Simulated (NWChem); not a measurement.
```json
[
 {"": "A", "SMILES": "Cl[Si](Br)(O)Cl", "formula": "SiHOBrCl2", "geometry optimised at": "PBE0/def2-SVP"},
 {"": "B", "SMILES": "[TeH][SiH3]", "formula": "SiH4Te", "geometry optimised at": "PBE0/def2-SVP"},
 {"": "C", "SMILES": "O=C(C)OBCl", "formula": "C2H4BClO2", "geometry optimised at": "PBE0/def2-SVP"},
 {"": "D", "SMILES": "C=[CH][GaH][Cl]", "formula": "C2H4ClGa", "geometry optimised at": "PBE0/def2-SVP"}
]
```

Rank by dipole moment, lowest first, as NWChem gives it at PBE/def2-SVP; def2 core potentials past Kr. Flexible species stand in one conformer each, which need not be the lowest.

B (0.52 D), A (1.75 D), D (2.20 D), C (2.52 D)
